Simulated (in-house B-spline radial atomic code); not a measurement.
**HSE06 excitations of At7+**

Method: HSE06. Computed with a B-spline radial code for spherical atoms: linear response of the closed shell [Xe] 4f14 5d10 with the functional's adiabatic kernel; scalar-relativistic (spin-free one-electron X2C), finite nucleus, no spin-orbit coupling, no double excitations, S, P, D and F terms only; shells from n = 3 respond. Only terms of natural parity with L up to 3 were computed.

Spin-orbit coupling is strong here, so these LS terms don't match observed levels.

Command:
```bash
python run_td.py task.json out
```
Settings (radii: box in bohr, nucleus in fm):
```
Z                        85
electrons                78
configuration            [Xe] 4f14 5d10
hamiltonian              x2c
method                   hse06
box_radius               12.81
rms_radius               5.53912
intervals                69
```

Run time, properties included: 14 s on 1 thread of Arm Neoverse N1, on a shared host.

The lowest states, in the order of their Tamm-Dancoff energies; the method's threshold (minus the highest occupied level) is 125.47 eV. Labels give the largest channel, * marks a mixed state, and oscillator strengths are full-response dipole values. Semilocal kernels can invert the small singlet-triplet splittings of Rydberg terms. Energies in eV:

```
     state  full response  Tamm-Dancoff  oscillator strength
5d → 6s 3D         29.279        29.305                    -
5d → 6s 1D          30.47         30.50                    -
5d → 6p 3P          47.47         47.50                    -
5d → 6p 3F          47.86         47.88                    -
5d → 6p 1F          48.45         48.46                    -
5d → 6p 1P          49.54         49.62                  1.2
5d → 5f 3P              ?             ?                    -
5d → 5f 3F              ?             ?                    -
5d → 5f 1F          67.54         67.58                    -
5d → 6d 3S          69.25         69.27                    -
```

(1) Where does 5d → 5f 3P lie?

(2) Where does 5d → 5f 3F lie?

(3) How large is the singlet-triplet splitting of 5d → 6s (D terms) in Tamm-Dancoff?

(4) What polarisabilities and dispersion coefficient does the method give?

Answers

(1) At 64.38 eV in full response, 64.43 eV in Tamm-Dancoff.

(2) At 65.69 eV in full response, 65.72 eV in Tamm-Dancoff.

(3) 1.2 eV, from the unrounded values.

(4) Dipole 1.83 bohr³, quadrupole 3.177 bohr⁵, C6 7.466 hartree·bohr⁶ for two such species.
